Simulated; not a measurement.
Consider the redistribution: `[SiH3][B](Cl)[GaH2]` + `[SiH3][Zn][Cl]` → `[SiH3]B(Cl)Cl` + `[SiH3][Zn][GaH2]`.

Isolated molecules relaxed with PBE0-D4/def2-TZVP; ΔE leaves out vibrations. CBS: MP2 limit from def2 TZ/QZ plus the TZ coupled-cluster correction, frozen cores. DFT in def2-TZVPP. HSE06 is defined as in plane-wave codes. For Ga outer-core shells are correlated without core-valence functions, which leaves a few kJ/mol of doubt a bond. Scalar relativity is left out up to krypton.

`[SiH3][B](Cl)[GaH2]`:

Z-matrix (Å, degrees):
```
Si
B 1 2.019
H 1 1.492 2 108.5
H 1 1.492 2 108.6 3 116.0
H 1 1.488 2 114.2 3 -121.9
Cl 2 1.755 1 118.5 3 121.2
Ga 2 2.089 1 124.8 3 -58.7
H 7 1.574 2 121.4 1 90.1
H 7 1.574 2 121.4 1 -90.3
```

`[SiH3][Zn][Cl]`:

Cartesian coordinates in Å:
```
Si 0.234 -0.831 0.133
Zn -0.394 1.405 -0.224
Cl -0.960 3.419 -0.545
H -0.009 -1.225 1.547
H -0.549 -1.741 -0.747
H 1.679 -1.026 -0.164
```

`[SiH3]B(Cl)Cl`:

```xyz
7

Si    0.161   -0.888    0.061
B    -0.236    1.088   -0.068
Cl    1.070    2.208   -0.363
Cl   -1.850    1.722    0.106
H     0.784   -1.336   -1.215
H     1.136   -1.111    1.162
H    -1.066   -1.683    0.318
```

`[SiH3][Zn][GaH2]`:

```xyz
8

Si   -1.164   -1.451   -1.044
Zn    0.151    0.186    0.135
Ga    1.497    1.865    1.342
H    -1.006   -1.344   -2.525
H    -2.623   -1.313   -0.760
H    -0.788   -2.848   -0.675
H     1.346    2.136    2.895
H     2.588    2.768    0.633
```

Is it downhill or uphill in electronic energy at CCSD(T)/CBS, and by how much? (An estimate is asked.)

The calculation gave: Uphill: ΔE = +16.1 kJ/mol.

What do these levels give: PBE-D4, HSE06-D4, HF/def2-TZVPP, MP2/def2-TZVPP, HF/def2-QZVPP, MP2/def2-QZVPP? (Best estimate.)

The calculation gave: PBE-D4 0.8, HSE06-D4 5.4, HF/def2-TZVPP 19.3, MP2/def2-TZVPP 8.3, HF/def2-QZVPP 23.2, MP2/def2-QZVPP 13.7 kJ/mol.

Largest T1 diagnostic among the species: 0.015.

Leaving LDA and LC-ωPBE aside and taking each functional with its dispersion term where it has one, the values, not all of them listed here, spread over 11.7 kJ/mol, from revPBE-D4 to BHLYP-D4. From PBE to PBE0 (25 % exact exchange), in def2-TZVPP and without D4, ΔE moves by +4.6 kJ/mol. At CCSD(T), def2-SVP lies −36.8 kJ/mol from the extrapolated value and def2-TZVPP −6.9 kJ/mol.

Wall times of runs on species here (6 to 9 atoms): revPBE-D4/def2-TZVPP single point (4 runs), 1.3 to 3.1 s each on 2 to 4 threads; LC-wPBE/def2-TZVPP single point (4 runs), 1.8 to 4.4 s each on 2 to 4 threads; BHLYP-D4/def2-TZVPP single point (4 runs), 2.1 to 6 s each on 2 to 4 threads; CCSD(T)/def2-SVP single point (2 runs), 1.1 to 7 s each on 4 threads; MP2/def2-QZVPP single point (2 runs), 9 to 34 s each on 4 threads; CCSD(T)/def2-TZVPP single point (2 runs), 32 s to 2.8 min each on 4 threads. They ran on various Arm Neoverse processors. The hosts were shared with other jobs. The program was a development build.
